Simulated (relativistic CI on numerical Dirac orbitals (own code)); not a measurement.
Calculated levels, Bk XLII

These numbers are calculated, not measured: Dirac-Coulomb-Breit CI, separate exchange-only KLI orbitals for each configuration, model QED, unscaled Slater integrals (own radial code, finite nucleus).

Configurations in the expansion (outside the closed core [Ar] 3d10): 4s²4p⁶4d¹⁰4f¹⁰, 4s²4p⁶4d⁹4f¹¹, 4s²4p⁶4d¹⁰4f⁹5s, 4s²4p⁶4d⁸4f¹², 4s²4p⁶4d¹⁰4f⁸5s², 4s²4p⁵4d¹⁰4f¹¹, 4s4p⁶4d¹⁰4f¹¹, 4s²4p⁴4d¹⁰4f¹², 4s²4p⁵4d⁹4f¹², 4p⁶4d¹⁰4f¹², 4s4p⁶4d⁹4f¹². Levels of other configurations are missing.

```
No.   Configuration  Term   J   E (eV)   %  Next component (%)  Landé g
 41  4s²4p⁶4d¹⁰4f¹⁰    ³I   7   39.008  41               24 ³K    1.051
 42  4s²4p⁶4d¹⁰4f¹⁰    ³G   3   39.867  35               20 ⁵F    1.015
 43  4s²4p⁶4d¹⁰4f¹⁰    ³P   1   40.485  47               31 ⁵F    1.033
 44  4s²4p⁶4d¹⁰4f¹⁰    ⁵S   2   40.921  31               22 ¹D    1.241
 45  4s²4p⁶4d¹⁰4f¹⁰    ⁵G   4   41.023  41               23 ³F    1.176
 46  4s²4p⁶4d¹⁰4f¹⁰    ³P   0   41.286  85               14 ⁵D         
 47  4s²4p⁶4d¹⁰4f¹⁰    ³M   9   41.824  80               20 ³L    1.024
 48  4s²4p⁶4d¹⁰4f¹⁰    ³G   4   41.887  31               23 ⁵G    1.146
 49  4s²4p⁶4d¹⁰4f¹⁰    ³K   6   42.260  49               29 ³H    0.980
 50  4s²4p⁶4d¹⁰4f¹⁰    ³G   4   43.732  45               32 ³F    1.085
 51  4s²4p⁶4d¹⁰4f¹⁰    ³F   2   43.795  34               19 ⁵G    0.860
 52  4s²4p⁶4d¹⁰4f¹⁰    ⁵D   3   44.106  41               21 ³F    1.224
 53  4s²4p⁶4d¹⁰4f¹⁰    ¹L   8   44.182  41               33 ³K    1.038
 54  4s²4p⁶4d¹⁰4f¹⁰    ³I   6   44.328  47               30 ³H    1.050
 55  4s²4p⁶4d¹⁰4f¹⁰    ³I   5   44.501  41               31 ³H    0.987
 56  4s²4p⁶4d¹⁰4f¹⁰    ³K   7   44.672  43               33 ³L    0.981
 57  4s²4p⁶4d¹⁰4f¹⁰    ³F   3   45.069  41               33 ³G    1.013
 58  4s²4p⁶4d¹⁰4f¹⁰    ¹I   6   46.618  41               29 ³I    1.034
 59  4s²4p⁶4d¹⁰4f¹⁰    ³D   2   46.667  39               24 ³F    1.109
 60  4s²4p⁶4d¹⁰4f¹⁰    ³H   5   47.398  38               30 ³G    1.066
 61  4s²4p⁶4d¹⁰4f¹⁰    ³F   4   47.651  38               36 ³H    1.039
 62  4s²4p⁶4d¹⁰4f¹⁰    ³D   1   48.518  53               45 ³P    0.962
 63  4s²4p⁶4d¹⁰4f¹⁰    ¹N  10   48.578  86               14 ³M    1.008
 64  4s²4p⁶4d¹⁰4f¹⁰    ⁵D   2   48.586  34               33 ³P    1.300
 65  4s²4p⁶4d¹⁰4f¹⁰    ³H   5   49.249  50               29 ¹H    1.035
 66  4s²4p⁶4d¹⁰4f¹⁰    ³F   3   49.366  53               33 ³G    0.985
 67  4s²4p⁶4d¹⁰4f¹⁰    ³P   0   50.049  76               21 ⁵D         
 68  4s²4p⁶4d¹⁰4f¹⁰    ³K   6   50.536  52               36 ³H    1.003
 69  4s²4p⁶4d¹⁰4f¹⁰    ¹L   8   50.624  47               32 ³K    1.015
 70  4s²4p⁶4d¹⁰4f¹⁰    ³H   4   51.079  43               34 ³G    0.928
 71  4s²4p⁶4d¹⁰4f¹⁰    ³G   5   53.107  50               21 ¹H    1.102
 72  4s²4p⁶4d¹⁰4f¹⁰    ³I   7   53.531  66               25 ³K    1.091
 73  4s²4p⁶4d¹⁰4f¹⁰    ¹S   0   54.316  49               31 ⁵D         
 74  4s²4p⁶4d¹⁰4f¹⁰    ¹F   3   54.554  57               20 ³G    1.001
 75  4s²4p⁶4d¹⁰4f¹⁰    ³H   5   54.576  41               19 ⁵I    1.032
 76  4s²4p⁶4d¹⁰4f¹⁰    ¹D   2   55.527  49               22 ³F    0.900
 77  4s²4p⁶4d¹⁰4f¹⁰    ³D   1   55.759  45               35 ⁵F    0.521
 78  4s²4p⁶4d¹⁰4f¹⁰    ³I   5   55.791  66               18 ³H    0.917
 79  4s²4p⁶4d¹⁰4f¹⁰    ³F   4   55.848  26               22 ⁵I    1.002
 80  4s²4p⁶4d¹⁰4f¹⁰    ¹I   6   56.610  57               25 ³H    1.017
 81  4s²4p⁶4d¹⁰4f¹⁰    ³G   3   57.859  56               31 ³D    0.972
 82  4s²4p⁶4d¹⁰4f¹⁰    ³G   3   58.761  42               32 ³F    0.939
 83  4s²4p⁶4d¹⁰4f¹⁰    ³F   4   58.789  37               36 ¹G    1.039
 84  4s²4p⁶4d¹⁰4f¹⁰    ³F   2   59.232  18               18 ¹D    0.995
 85  4s²4p⁶4d¹⁰4f¹⁰    ³F   3   59.990  47               20 ⁵G    1.118
 86  4s²4p⁶4d¹⁰4f¹⁰    ³K   7   60.166  32               29 ¹K    0.981
 87  4s²4p⁶4d¹⁰4f¹⁰    ¹L   8   60.202  42               34 ³M    0.977
 88  4s²4p⁶4d¹⁰4f¹⁰    ¹I   6   61.464  53               19 ³I    0.999
 89  4s²4p⁶4d¹⁰4f¹⁰    ³F   2   63.078  33               29 ³P    1.079
 90  4s²4p⁶4d¹⁰4f¹⁰    ³P   1   63.202  54               42 ³D    1.036
 91  4s²4p⁶4d¹⁰4f¹⁰    ³H   4   63.690  52               18 ³F    0.947
 92  4s²4p⁶4d¹⁰4f¹⁰    ³H   5   64.868  34               25 ¹H    1.025
 93  4s²4p⁶4d¹⁰4f¹⁰    ³F   2   65.337  56               24 ³P    0.951
 94  4s²4p⁶4d¹⁰4f¹⁰    ³H   6   66.703  83               10 ³I    1.134
 95  4s²4p⁶4d¹⁰4f¹⁰    ³H   4   67.665  36               31 ¹G    0.991
 96  4s²4p⁶4d¹⁰4f¹⁰    ³P   1   70.571  70               30 ⁵D    1.494
 97  4s²4p⁶4d¹⁰4f¹⁰    ¹G   4   71.980  59               27 ³F    1.050
 98  4s²4p⁶4d¹⁰4f¹⁰    ¹I   6   75.521  56               16 ³I    1.002
 99  4s²4p⁶4d¹⁰4f¹⁰    ³H   4   76.137  42               21 ³G    0.938
100  4s²4p⁶4d¹⁰4f¹⁰    ¹G   4   76.796  52               20 ³G    1.010
101  4s²4p⁶4d¹⁰4f¹⁰    ³F   2   77.310  38               18 ³P    0.946
102  4s²4p⁶4d¹⁰4f¹⁰    ³F   3   78.225  45               25 ³D    1.101
103  4s²4p⁶4d¹⁰4f¹⁰    ³H   5   80.304  46               34 ¹H    1.015
104  4s²4p⁶4d¹⁰4f¹⁰    ³P   2   81.754  46               24 ¹D    1.209
105  4s²4p⁶4d¹⁰4f¹⁰    ¹D   2   86.250  88                6 ³D    0.988
106  4s²4p⁶4d¹⁰4f¹⁰    ¹S   0   87.575  52               40 ³P         
107  4s²4p⁶4d¹⁰4f¹⁰    ¹S   0   99.577  73               24 ³P         
108      4f⁹(6H°)5s   ⁷H°   8  303.393  41              37 ⁵I°    1.264
109      4f⁹(6H°)5s   ⁵H°   7  306.242  27              27 ³I°    1.147
110      4f⁹(4F°)5s   ⁵F°   5  308.273  40              21 ³G°    1.303
```

Energies count from the lowest computed level; ° marks odd parity. Percentages are summed over parent terms; the parents shown are those of the largest component, closed shells are left out there.

The mean weight of the leading LS term, summed over parents, in these 70 levels is 48 %, and that of the leading jj configuration (from the same eigenvectors) 80 %, so jj coupling describes them better and the LS labels are nominal.

At this charge energies of transitions that change n are usually good to better than 1 %, and those within a shell (Δn = 0) to a few per cent.

LS names give the leading component of a level, which can be under half, so a name can repeat, a term be missing and a line seem to break the LS rules.

The run behind this took 1.2 s on one thread (processor not recorded).
